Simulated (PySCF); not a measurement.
## Inner-shell spinors of the heavy atoms in `[NH3+][TlH2-][NH]C`, CH9N2Tl

Molfile (atoms numbered from 1):
```
CH9N2Tl
     RDKit          3D

 13 12  0  0  0  0  0  0  0  0999 V2000
    1.9164    0.4195   -0.0310 C   0  0  0  0  0  0  0  0  0  0  0  0
    0.7536   -0.2050    0.5578 N   0  0  0  0  0  0  0  0  0  0  0  0
   -0.6693   -1.3056   -0.7139 Tl  0  0  0  0  0  4  0  0  0  0  0  0
   -1.9476    0.6241    0.2647 N   0  0  0  0  0  0  0  0  0  0  0  0
    1.6312    0.9712   -0.9435 H   0  0  0  0  0  0  0  0  0  0  0  0
    2.3721    1.1653    0.6509 H   0  0  0  0  0  0  0  0  0  0  0  0
    2.7343   -0.2694   -0.3309 H   0  0  0  0  0  0  0  0  0  0  0  0
    1.0308   -0.7496    1.3735 H   0  0  0  0  0  0  0  0  0  0  0  0
   -1.4041   -2.6177    0.1286 H   0  0  0  0  0  0  0  0  0  0  0  0
   -0.5200   -0.7676   -2.3468 H   0  0  0  0  0  0  0  0  0  0  0  0
   -1.0300    0.7884    0.7205 H   0  0  0  0  0  0  0  0  0  0  0  0
   -2.6702    0.5020    0.9710 H   0  0  0  0  0  0  0  0  0  0  0  0
   -2.1908    1.4275   -0.3112 H   0  0  0  0  0  0  0  0  0  0  0  0
  1  2  1  0
  2  3  1  0
  3  4  1  0
  1  5  1  0
  1  6  1  0
  1  7  1  0
  2  8  1  0
  3  9  1  0
  3 10  1  0
  4 11  1  0
  4 12  1  0
  4 13  1  0
M  CHG  2   3  -1   4   1
M  END
```

Method: core levels at PBE0/pcJ-1 (dyall-v2z on Tl), no solvent, Gaussian nuclear model, structure from PBE0-D3(BJ)/def2-SVP; PySCF 2.14.0.

Spinor energies are not binding energies: they lack relaxation and carry the functional's self-interaction error, while the splittings of deep shells compare well with spectra.

Q: List the spinor energies −ε of Tl3 between 25 eV and 9 keV with their spin–orbit splittings (two-component X2C with spin–orbit coupling (screened-nuclear two-electron part)).

A: 
| shell | −ε (eV) | splitting (eV) |
| --- | --- | --- |
| 3s | 3657.3 |  |
| 3p1/2 | 3379.7 | 460.17 |
| 3p3/2 | 2919.6 |  |
| 3d3/2 | 2462.8 | 98.17 |
| 3d5/2 | 2364.7 |  |
| 4s | 825.8 |  |
| 4p1/2 | 705.8 | 112.42 |
| 4p3/2 | 593.4 |  |
| 4d3/2 | 397.5 | 21.24 |
| 4d5/2 | 376.3 |  |
| 4f5/2 | 121.70 | 4.61 |
| 4f7/2 | 117.09 |  |
| 5s | 135.78 |  |
| 5p1/2 | 95.00 | 20.43 |
| 5p3/2 | 74.57 |  |

Q: What binding energies does ΔSCF with one localised hole give?

A: 
```tsv
atom	line	binding energy (eV)	−ε less binding energy (eV)	partner line (eV)
Tl3	4f7/2	123.28	-6.19	4f5/2 127.89
```

−ε falls short of the binding energy where the functional's self-interaction lifts the orbital by more than relaxation lowers the ion. The partner line adds the orbital splitting. Absolute values are off by a few eV, shifts between compounds are better.

The PySCF run behind this (13 atoms in its input) took 4.8 min of wall time on one thread of Intel Xeon Platinum 8488C, with a peak memory of 2 GiB. The host was shared, so the time is rough.
